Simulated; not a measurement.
Reaction (redistribution): `[OH][GaH2]` + `B[CH2][AlH][OH]` → `B[CH2][GaH2]` + `[OH][AlH][OH]`

Program: an electronic-structure code. Geometries: PBE0-D4/def2-TZVP. ΔE: electronic, gas phase. CBS: MP2 limit from def2 TZ/QZ plus the TZ coupled-cluster correction, frozen cores. This one scheme is used for every species. Functionals use def2-TZVPP. B3LYP here is the variant with VWN-RPA as its local correlation; programs differ in this. For Ga outer-core shells are correlated without core-valence functions, which leaves a few kJ/mol of doubt a bond. Scalar relativity is left out up to krypton. One conformer a species, not always the lowest.

```
           level  ΔE (eV)
    CAM-B3LYP-D4    -0.56
           B3LYP    -0.55
CCSD(T)/def2-SVP    -0.42
    HF/CBS(def2)    -0.62
```

(1) What does CCSD(T)/CBS give? (An estimate is asked.)

Largest T1 diagnostic among the species: 0.015.

Answers

(1) Computed: -0.59 eV. The listed levels differ from it by 0.03, 0.04, 0.17, -0.03 eV.

From PBE to PBE0 (25 % exact exchange), in def2-TZVPP and without D4, ΔE moves by −0.06 eV. Leaving LDA and LC-ωPBE aside and taking each functional with its dispersion term where it has one, the values, not all of them listed here, spread over 0.14 eV, from BHLYP-D4 to PBE-D4.

CCSD(T)/CBS has its own doubt, a few kJ/mol and more with outer-core shells, so smaller differences from it don't rank the levels.

Wall times of runs on species here (5 to 10 atoms): LC-wPBE/def2-TZVPP single point (4 runs), 0.45 to 2.7 s each; PBE0-D4/def2-TZVP vibrational analysis (4 runs), 11 s to 1.9 min each. They ran on 2 to 4 threads of Arm Neoverse V2 or Intel Xeon 6975P-C (where recorded). Some hosts were shared, so the times are rough. The program was a development build.
